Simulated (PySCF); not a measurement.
An unknown is described by computed data only.

Formula: C4H13NOSi2.

| Property | Result |
| --- | --- |
| 1H NMR | chemical shifts (computed TMS as zero) by class: 5.24 (2 H), 5.16 (3 H), 2.60 (2 H), 0.95 (1 H), 0.49 (1 H), 0.47 (2 H), 0.04 (2 H) ppm [GIAO PBE0/pcSseg-1] |
| Dipole | 0.76 D [PBE0/pcSseg-1] |
| NMR, other nuclei | isotropic shieldings of nuclei other than C and H, by class: 229 (1 N), 326 (1 O), 387 (1 Si), 395 (1 Si) ppm [GIAO PBE0/pcSseg-1] |
| 13C NMR | chemical shifts (computed TMS as zero) by class: 47.9 (1 C), 17.9 (1 C), 4.3 (2 C) ppm [GIAO PBE0/pcSseg-1] |
| Rotational structure | rotational constants A, B, C: 4.485, 0.452, 0.424 GHz [GFN2-xTB] |

Electronic properties: PySCF, gas phase, density fitting. Levels stand in brackets. The structure is a single GFN2-xTB conformer in the gas phase; no vibrational or solvent corrections. Each NMR value is the plain mean over a class of atoms that symmetry, rotation or inversion makes alike.

Problem. Give a SMILES that accounts for the data.

Solution. Numbering: `[SiH3:1][O:2][SiH2:3][NH:4][CH2:5][CH:6]1[CH2:7][CH2:8]1`. Its formula, C4H13NOSi2, gives 1 degree of unsaturation: 1 ring and 0 π bonds in the structure found. 4 carbons fall into 3 classes; from least to most shielded: chain sp3 carbon bound to nitrogen [C5] (47.9 ppm), three-membered-ring carbon [C6] (17.9 ppm), three-membered-ring carbon [C7/C8] (4.3 ppm, 2 C, up to 3.4 ppm apart in this geometry). Hydrogen classes from least to most shielded: 2 H on an oxygen-bound silicon, Si3 (5.24 ppm), 3 H on an oxygen-bound silicon, Si1 (5.16 ppm), 2 H on an sp3 carbon bound to nitrogen, C5 (2.60 ppm, a mean of values up to 1.2 ppm apart in this geometry), 1 H on a three-membered-ring carbon, C6 (0.95 ppm), 1 H on a silicon-bound nitrogen, N4 (0.49 ppm), 2 H on 2 three-membered-ring carbons, C7/C8 (0.47 ppm), 2 H on 2 three-membered-ring carbons, C7/C8 (0.04 ppm). The other shieldings belong to: 229 ppm, silicon-bound nitrogen [N4]; 326 ppm, siloxane oxygen [O2]; 387 ppm, oxygen-bound silicon [Si3]; 395 ppm, oxygen-bound silicon [Si1]. The optimised geometry has point group C1 and is an asymmetric top. Structure: `[SiH3]O[SiH2]NCC1CC1`. Computed isomers that give other values at the same levels: `CN[SiH2]C(=O)CC[SiH3]` (13C chemical shifts (computed TMS as zero) by class: 254.5 (1 C), 49.4 (1 C), 30.9 (1 C), 2.7 (1 C) ppm); `N[SiH2]CC(=O)CC[SiH3]` (13C chemical shifts (computed TMS as zero) by class: 211.4 (1 C), 42.1 (1 C), 39.1 (1 C), 4.9 (1 C) ppm); `CN[Si@H]1C[Si@H](OC)C1` (13C chemical shifts (computed TMS as zero) by class: 52.7 (1 C), 30.7 (1 C), 6.8 (2 C) ppm). The assignments are read from this structure; whether some other isomer fits the data as well wasn't checked.

The values belong to the conformer `[SiH3:1][O:2][SiH2:3][NH:4][CH2:5][CH:6]1[CH2:7][CH2:8]1`: Si1–O2–Si3–N4 157°, O2–Si3–N4–C5 179°, Si3–N4–C5–C6 146°, N4–C5–C6–C7 89°.

Cost: 4 timed runs behind this (PBE0/pcSseg-1 NMR shielding; inputs of 21 atoms) took 53 s to 2.7 min of wall time each, on one thread of Arm Neoverse V1 or Intel Xeon at 2.5 GHz (where recorded). Some hosts were shared with other jobs, which can slow a run.
